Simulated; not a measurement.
Computed with CAM-B3LYP-D3(BJ)/def2-SVPD // PBE0-D3(BJ)/def2-SVP. All species are isolated molecules in the gas phase.

Reference species: B9- wheel (charge -1, multiplicity 1).

| Quantity | Value |
|---|---|
| HOMO | -2.75 eV |

Changed species: B19- (B6 wheel inside B13).

Problem. What does the change do to the HOMO?

Solution. the HOMO drops by 1.34 eV, to -4.09 eV.
